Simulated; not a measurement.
All-electron atom: U LIV in [Kr] 4d3.

Calculated with a radial shooting solver on a logarithmic mesh with Libxc functionals: Dirac Kohn-Sham, BLYP, spin-unpolarised, spherical densities, finite nucleus; open shells fill j = l - 1/2 first; Fermi nuclear charge, rms radius 5.8571 fm.

Energy parts (eV):
total: -706729.45
kinetic: 876596.02
electron-nucleus: -1710324.57
Hartree: 136929.09
exchange-correlation: -9929.99

Orbitals (lengths in bohr, moments of r in powers of bohr; <r^-3> diverges for s and p1/2):
orbital  occ.  eigenvalue (eV)  <r^-3>      <r^2>  small-component weight
1s1/2       2        -118474.5       -  0.0002621                1.27e-01
2s1/2       2        -24416.35       -   0.003855                3.00e-02
2p1/2       2        -23671.97       -   0.002653                3.02e-02
2p3/2       4        -19840.59   35390   0.003813                2.55e-02
3s1/2       2        -8173.574       -    0.02439                1.06e-02
3p1/2       2        -7839.322       -    0.02184                1.05e-02
3p3/2       4        -6931.521    9074    0.02754                9.19e-03
3d3/2       4        -6407.567    1613    0.02055                9.03e-03
3d5/2       6        -6221.628    1244    0.02205                8.70e-03
4s1/2       2        -3792.825       -    0.09754                4.61e-03
4p1/2       2        -3643.366       -    0.09503                4.54e-03
4p3/2       4        -3345.148    3094     0.1125                4.11e-03
4d3/2       3        -3115.338   547.9     0.1044                3.94e-03
4d5/2       0        -3054.182   416.4     0.1091                3.84e-03
5s1/2       0        -2179.807       -     0.2871                2.46e-03
5p1/2       0        -2107.563       -     0.2885                2.41e-03
5p3/2       0        -1979.484    1351     0.3299                2.22e-03

The highest occupied level is 4d3/2 at -3115.3 eV. Summed over all electrons, <r^2> = 1.594 bohr^2, which gives a Langevin (diamagnetic) susceptibility term of -1.26 x 10^-6 cm^3/mol. The electron density at the nucleus is 6.139e+06 e/bohr^3. For comparison, the ionisation energy in NIST's Atomic Spectra Database is 3147 eV (theoretical). In exact Kohn-Sham theory the highest level is minus the ionisation energy; the functional's error, spin-orbit coupling or QED terms that a run lacks, the filling of open shells and the uncertainty of a tabulated value can all part the two.

Beside tabulated values, note that spin-unpolarised runs miss the spin-polarisation part of the exchange energy of open shells.

Run time: the calculation behind this took 0.09 s on one thread (processor not recorded).
